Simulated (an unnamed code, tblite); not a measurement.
Cost and result up the ladder for LaCp2F(THF) (C14H18FLaO) (35 atoms). The state is a singlet with charge 0. Geometry: PBE-D4/def2-SVP.

```xyz
35

La    1.206    0.463    0.231
C     1.362    2.948    1.587
C     1.821    1.992    2.546
C     0.708    1.206    2.952
C    -0.444    1.680    2.251
C    -0.042    2.762    1.417
H     1.971    3.725    1.106
H     2.852    1.886    2.912
H     0.730    0.390    3.687
H    -1.471    1.307    2.375
H    -0.696    3.356    0.765
C     2.205    1.258   -2.299
C     1.137    2.170   -2.042
C    -0.089    1.450   -2.139
C     0.224    0.093   -2.459
C     1.640   -0.024   -2.563
H     3.276    1.506   -2.324
H     1.239    3.244   -1.831
H    -1.096    1.877   -2.028
H    -0.503   -0.710   -2.644
H     2.201   -0.937   -2.807
F     2.705   -1.072    0.680
O    -0.633   -1.312    0.458
C    -0.298   -2.702    0.171
C    -1.642   -3.424    0.134
C    -2.573   -2.337   -0.426
C    -2.053   -1.081    0.272
H     0.399   -3.056    0.956
H     0.225   -2.746   -0.810
H    -1.611   -4.339   -0.489
H    -1.956   -3.718    1.157
H    -2.448   -2.248   -1.526
H    -3.645   -2.522   -0.219
H    -2.182   -0.152   -0.321
H    -2.519   -0.932    1.271
```

The unnamed code on 2 threads of AMD EPYC 7R13 on a shared host and a share (18 GiB) of an NVIDIA H100 80GB HBM3; xTB runs through tblite. Times are rough, summed over both states, and most runs start from the orbitals of an earlier one. PBE0-D4/def2-TZVP serves as the yardstick here, not as an exact answer. The other state is a triplet.

In the def2 sets La takes a core potential; there is no spin–orbit coupling. The xTB rows come from tblite. Single mean-field runs in def2-TZVP are fitted with def2-universal-jkfit. HOMO above LUMO, or a gap near zero within one spin, warns that the state may not be the lowest or that an electron is smeared out.

xTB has no spin-polarisation term.

```csv
level,functions,wall time,vertical triplet (eV),difference from PBE0-D4/def2-TZVP (eV),remarks
GFN2-xTB,91,–,1.41,-2.95,–
GFN1-xTB,109,–,1.39,-2.97,–
PBE-D4/def2-TZVP,644,20 s,3.98,-0.38,gap within one spin near zero (triplet)
PBE0-D4/def2-TZVP,644,22 s,4.36,0.00,–
r2SCAN-D4/def2-TZVP (with forces),644,27 s,4.10,-0.26,–
```
